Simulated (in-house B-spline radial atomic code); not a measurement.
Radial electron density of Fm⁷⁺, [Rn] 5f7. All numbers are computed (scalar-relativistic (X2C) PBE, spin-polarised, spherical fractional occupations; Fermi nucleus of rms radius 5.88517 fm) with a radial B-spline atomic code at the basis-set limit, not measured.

One-electron X2C: radii and densities carry no picture-change correction, so inner-shell <1/r> comes out high (for 1s by about 2 % at Z = 33, 5 % at 54, 10 % at 75, 30 % at 118) and <r> low.

Columns: r (bohr), 4πr²n(r) (electrons per bohr), bar.

```
  0.0002    10.91 ##
0.000248    14.06 ###
0.000307    17.91 ####
0.000381    22.69 #####
0.000473    28.55 ######
0.000586    35.59 ########
0.000727    44.12 ##########
0.000901    54.21 ############
 0.00112    66.17 ##############
 0.00138    79.29 #################
 0.00172    94.66 #####################
 0.00213    110.6 ########################
 0.00264    126.8 ############################
 0.00327    141.9 ###############################
 0.00406    154.3 ##################################
 0.00503    161.9 ###################################
 0.00624    163.1 ####################################
 0.00773    157.5 ##################################
 0.00959    146.4 ################################
  0.0119    134.4 #############################
  0.0147    128.5 ############################
  0.0183    135.6 ##############################
  0.0227    157.2 ##################################
  0.0281    184.7 ########################################
  0.0348    201.6 ############################################
  0.0432    194.6 ##########################################
  0.0535    170.7 #####################################
  0.0664    157.9 ##################################
  0.0823      175 ######################################
   0.102    196.5 ###########################################
   0.127    179.8 #######################################
   0.157    138.4 ##############################
   0.195    127.2 ############################
   0.241    145.5 ################################
   0.299    133.2 #############################
   0.371    85.57 ###################
    0.46    55.78 ############
    0.57    51.54 ###########
   0.707    43.92 ##########
   0.876    30.04 #######
    1.09    19.79 ####
    1.35    12.58 ###
    1.67    6.033 #
    2.07    1.809 
    2.57   0.3005 
    3.18  0.02526 
    3.95 0.0008235 
    4.89 9.938e-06
```

On this grid the curve has 4 maxima, near 0.00624, 0.0348, 0.102, 0.241 bohr.

The 5f up radial function P(r) = rR(r), positive near the nucleus:

```tsv
r (bohr)	P
0.0183	0.002291
0.0281	0.009512
0.0432	0.03587
0.0664	0.1161
0.102	0.2991
0.157	0.5499
0.241	0.5685
0.371	-0.01062
0.57	-0.8682
0.876	-1.118
1.35	-0.6607
2.07	-0.1856
3.18	-0.01834
```

Timing: the calculation behind this took 0.35 s (wall time) on one thread (processor not recorded).
